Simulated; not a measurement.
C₃H₅CuN₂S⁺, that is Cu(IH)(SH) with one electron fewer. Total charge 1; doublet. Geometry r2SCAN-D4/def2-SVP, that of the neutral singlet; atoms count from 1.

```tsv
atom	x (Å)	y (Å)	z (Å)
Cu1	-1.9377	0.8793	0.1126
C2	-0.2778	0.0375	0.0322
N3	0.0119	-1.2867	0.1955
C4	1.3605	-1.5648	0.0678
C5	1.9662	-0.3714	-0.1922
N6	0.9553	0.5726	-0.2068
H7	-0.7070	-1.9734	0.3913
H8	1.7722	-2.5656	0.1679
H9	3.0107	-0.1250	-0.3634
H10	1.0884	1.5628	-0.3747
S11	-3.8709	1.8005	0.2135
H12	-3.3717	3.0343	-0.0437
```

Estimate the Mulliken populations from the PBE0/def2-TZVP orbitals of the program.


```json
{"atom": "Cu1", "charge (e)": "0.11", "spin (α − β)": "0.16", "d electrons": "9.69"}
{"atom": "C2", "charge (e)": "0.08", "spin (α − β)": "-0.03", "d electrons": "–"}
{"atom": "N3", "charge (e)": "-0.18", "spin (α − β)": "0.01", "d electrons": "–"}
{"atom": "C4", "charge (e)": "-0.05", "spin (α − β)": "0.02", "d electrons": "–"}
{"atom": "C5", "charge (e)": "-0.05", "spin (α − β)": "0.02", "d electrons": "–"}
{"atom": "N6", "charge (e)": "-0.18", "spin (α − β)": "0.01", "d electrons": "–"}
{"atom": "H7", "charge (e)": "0.28", "spin (α − β)": "0.00", "d electrons": "–"}
{"atom": "H8", "charge (e)": "0.21", "spin (α − β)": "0.00", "d electrons": "–"}
{"atom": "H9", "charge (e)": "0.21", "spin (α − β)": "0.00", "d electrons": "–"}
{"atom": "H10", "charge (e)": "0.28", "spin (α − β)": "0.00", "d electrons": "–"}
{"atom": "S11", "charge (e)": "0.07", "spin (α − β)": "0.83", "d electrons": "–"}
{"atom": "H12", "charge (e)": "0.23", "spin (α − β)": "-0.02", "d electrons": "–"}
```
Mulliken values depend strongly on the basis.

Where does the spin sit?

Summed by element: Cu 0.16, C 0.01, N 0.02, H -0.02, S 0.83, of 1 unpaired in all. Largest on single atoms: S11 0.83, Cu1 0.16, C2 -0.03.

And the Mayer bond orders between heavy atoms (over 0.3)?

Cu1–C2 0.86 (1.86 Å); Cu1–S11 1.08 (2.14 Å); C2–N3 1.31 (1.37 Å); C2–N6 1.30 (1.37 Å); N3–C4 1.18 (1.38 Å); C4–C5 1.66 (1.36 Å); C5–N6 1.18 (1.38 Å).
